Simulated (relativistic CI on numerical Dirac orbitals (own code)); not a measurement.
# Sensitivity of the levels of Es76+ to α and to the nuclear radius

Computed by Dirac-Coulomb-Breit CI, KLI orbitals optimised for each configuration, derivatives by finite differences, unscaled Slater integrals, QED left out (own radial code, finite nucleus).

CI space (outside the closed core [Ne]): 3s2 3p6 3d5, 3s2 3p5 3d6, 3s2 3p4 3d7, 3s 3p6 3d6, 3p6 3d7, 3s 3p5 3d7, 3s2 3p6 3d4 4s, 3s2 3p6 3d3 4s2. Levels of other configurations are missing.

With x = (α/α₀)² − 1 an excitation energy changes as ω = ω₀ + qx; K = 2q/ω₀ is the relative enhancement. Terms are leading LS components, so labels can repeat. The field-shift factor is F = δν/δ⟨r²⟩ for the transition from the lowest level.

Lowest level 3s2 3p6 3d5 2D_5/2.

```csv
Level,ω₀ (cm⁻¹),q (cm⁻¹),F (GHz/fm²)
3s2 3p6 3d5 6S_5/2,2110715,2.351e+06,255
3s2 3p6 3d5 2H_11/2,2230447,2.291e+06,257
3s2 3p6 3d5 4G_7/2,2231569,2.328e+06,256
3s2 3p6 3d5 4D_3/2,2266510,2.353e+06,256
3s2 3p6 3d5 2G_9/2,2314096,2.32e+06,258
3s2 3p6 3d5 2D_5/2,2370696,2.338e+06,258
3s2 3p6 3d5 2F_7/2,2417619,2.335e+06,258
3s2 3p6 3d5 2S_1/2,2446511,2.375e+06,259
3s2 3p6 3d5 2D_3/2,2662439,2.385e+06,268
3s2 3p6 3d5 6S_5/2,4330304,4.699e+06,509
3s2 3p6 3d5 4G_11/2,4421426,4.647e+06,512
3s2 3p6 3d5 4D_7/2,4434014,4.684e+06,510
3s2 3p6 3d5 4G_9/2,4450898,4.662e+06,510
```

At this charge energies of transitions that change n are usually good to better than 1 %, and those within a shell (Δn = 0) to a few per cent.

(1) Which transition from the lowest level has the largest |K|?

## Answers

(1) 3s2 3p6 3d5 6S_5/2 at 2110715 cm⁻¹, K = 2.23.
